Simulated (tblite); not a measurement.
C4H6F4.
Numbering: `[CH3:1][C@@H:2]([F:3])[C:4]([F:5])([F:6])[CH2:7][F:8]` (hydrogens: H9, H10, H11 on C1; H12 on C2; H13, H14 on C7)

Computed with GFN2-xTB (tblite), gas phase: L-BFGS steps from a force-field or distance-geometry start until the largest atomic force falls under 0.01 eV/Å.

Step 4: E = -831.5222 eV
```
atom  x, y, z in Å  |  force x, y, z in eV/Å
C1     -1.8332   -0.6062   -0.3512    0.033  -0.022   0.007
C2     -0.3893   -0.6717    0.1046    0.077   0.040   0.016
F3      0.2934   -1.6087   -0.6406    0.023   0.013   0.033
C4      0.3495    0.6717   -0.0603    0.011   0.004  -0.011
F5      0.2390    1.1230   -1.3387    0.037  -0.008   0.025
F6     -0.2692    1.6127    0.7033   -0.019  -0.033  -0.007
C7      1.8385    0.6043    0.3054   -0.041  -0.003  -0.025
F8      1.9680    0.1297    1.5778    0.036   0.003  -0.032
H9     -2.2774   -1.5861   -0.2128   -0.106  -0.028  -0.014
H10    -1.8792   -0.3395   -1.4035   -0.002   0.031  -0.025
H11    -2.3717    0.1296    0.2375   -0.010   0.006   0.000
H12    -0.3085   -0.9831    1.1538    0.032   0.025   0.005
H13     2.3574   -0.0804   -0.3721   -0.030  -0.013   0.000
H14     2.2822    1.6044    0.2647   -0.041  -0.013   0.026
```

Step 5: E = -831.5229 eV
```
atom  x, y, z in Å  |  force x, y, z in eV/Å
C1     -1.8334   -0.6071   -0.3517    0.014  -0.011   0.011
C2     -0.3887   -0.6712    0.1048    0.042   0.011   0.023
F3      0.2946   -1.6077   -0.6393    0.030  -0.008   0.018
C4      0.3497    0.6711   -0.0606    0.011   0.013   0.010
F5      0.2402    1.1230   -1.3374    0.028   0.002  -0.024
F6     -0.2698    1.6114    0.7025   -0.024  -0.014   0.011
C7      1.8383    0.6043    0.3046   -0.022  -0.001  -0.002
F8      1.9688    0.1295    1.5771    0.034   0.002  -0.035
H9     -2.2807   -1.5875   -0.2128   -0.069   0.024  -0.025
H10    -1.8789   -0.3381   -1.4048   -0.002   0.009   0.021
H11    -2.3718    0.1301    0.2380    0.008  -0.023  -0.023
H12    -0.3067   -0.9822    1.1545    0.022   0.028  -0.003
H13     2.3563   -0.0818   -0.3727   -0.028   0.006   0.004
H14     2.2813    1.6056    0.2657   -0.044  -0.038   0.014
```

Step 6: E = -831.5235 eV
```
atom  x, y, z in Å  |  force x, y, z in eV/Å
C1     -1.8332   -0.6079   -0.3518    0.000  -0.003   0.009
C2     -0.3875   -0.6707    0.1053    0.000  -0.018   0.014
F3      0.2961   -1.6071   -0.6380    0.035  -0.019   0.010
C4      0.3500    0.6710   -0.0607   -0.002   0.014   0.015
F5      0.2417    1.1231   -1.3369    0.020   0.008  -0.045
F6     -0.2707    1.6103    0.7022   -0.024   0.002   0.020
C7      1.8378    0.6042    0.3039   -0.005  -0.003   0.013
F8      1.9701    0.1295    1.5760    0.030  -0.005  -0.020
H9     -2.2843   -1.5879   -0.2133   -0.033   0.055  -0.030
H10    -1.8786   -0.3370   -1.4053    0.002  -0.005   0.046
H11    -2.3718    0.1300    0.2378    0.018  -0.033  -0.030
H12    -0.3049   -0.9810    1.1550    0.016   0.027   0.000
H13     2.3550   -0.0827   -0.3731   -0.022   0.014  -0.003
H14     2.2797    1.6058    0.2667   -0.035  -0.033   0.002
```

Problem. Estimate the geometry and energy of step 7. (The exact step hangs on the optimiser's Hessian estimate; all steps are aligned on step 6, rigid shifts and turns removed.)

Solution. E = -831.5240 eV, largest force 0.070 eV/Å
```
atom  x, y, z in Å  |  force x, y, z in eV/Å
C1     -1.8328   -0.6089   -0.3518   -0.005   0.004   0.005
C2     -0.3864   -0.6705    0.1058   -0.031  -0.037  -0.002
F3      0.2984   -1.6069   -0.6364    0.033  -0.024   0.007
C4      0.3501    0.6711   -0.0606   -0.021   0.007   0.008
F5      0.2436    1.1232   -1.3371    0.011   0.010  -0.041
F6     -0.2721    1.6091    0.7023   -0.021   0.014   0.018
C7      1.8371    0.6040    0.3034    0.005  -0.006   0.022
F8      1.9720    0.1292    1.5747    0.023  -0.017   0.005
H9     -2.2887   -1.5874   -0.2144    0.000   0.064  -0.029
H10    -1.8784   -0.3359   -1.4050    0.008  -0.014   0.050
H11    -2.3714    0.1294    0.2372    0.020  -0.027  -0.022
H12    -0.3028   -0.9793    1.1557    0.010   0.022   0.006
H13     2.3533   -0.0833   -0.3736   -0.014   0.018  -0.015
H14     2.2775    1.6055    0.2677   -0.017  -0.013  -0.011
```

The energy changes by -0.0005 eV. The first-order estimate −F·Δx gives -0.0007 eV and the mean of the old and new forces, exact on a quadratic surface, -0.0005 eV. The step makes an angle of 52° with the force vector and moves no atom by more than 0.005 Å.

The cost below is that of the whole relaxation. The run took 0.4 s of wall time on one thread of an Arm Neoverse N1 (shared host).
